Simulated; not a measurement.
`OC[SiH2]S` + `C=S` → `OCC=S` + `[SiH3]S`  (formal exchange of groups at a C–Si bond)

Isolated molecules relaxed with PBE0-D4/def2-TZVP; ΔE leaves out vibrations. CCSD(T)/CBS adds triple-zeta CCSD(T) − MP2 to the extrapolated MP2 energy (def2 sets, frozen cores). This one scheme is used for every species. Functionals use def2-TZVPP. HSE06 is defined as in plane-wave codes. One conformer a species, not always the lowest.

```tsv
level	ΔE (kJ/mol)
r2SCAN-D4	-25.7
r2SCANh-D4	-24.4
PBE	-27.4
BLYP	-20.1
r2SCANh	-24.9
HSE06	-24.4
CAM-B3LYP	-18.1
MP2/def2-TZVPP	-15.2
```

Task: What does CCSD(T)/CBS give? (Best estimate.)

Result: The calculation gave: -11.6 kJ/mol. The listed levels differ from it by -14.1, -12.8, -15.8, -8.5, -13.3, -12.8, -6.5, -3.6 kJ/mol.

Largest T1 diagnostic among the species: 0.016.

At CCSD(T), def2-SVP lies −6.6 kJ/mol from the extrapolated value and def2-TZVPP −1.0 kJ/mol. From BLYP to BHLYP (50 % exact exchange), in def2-TZVPP and without D4, ΔE moves by +3.4 kJ/mol.

CCSD(T)/CBS has its own doubt, a few kJ/mol and more with outer-core shells, so smaller differences from it don't rank the levels.

Wall-clock times of runs on species here (4 to 10 atoms): CCSD(T)/def2-SVP single point (4 runs), 0.3 to 2.8 s each; PBE0-D4/def2-TZVP vibrational analysis (4 runs), 12 s to 1.7 min each. They ran on 2 to 4 threads of Arm Neoverse V1 (where recorded). Some hosts were shared, so the times are rough. The program was a development build.
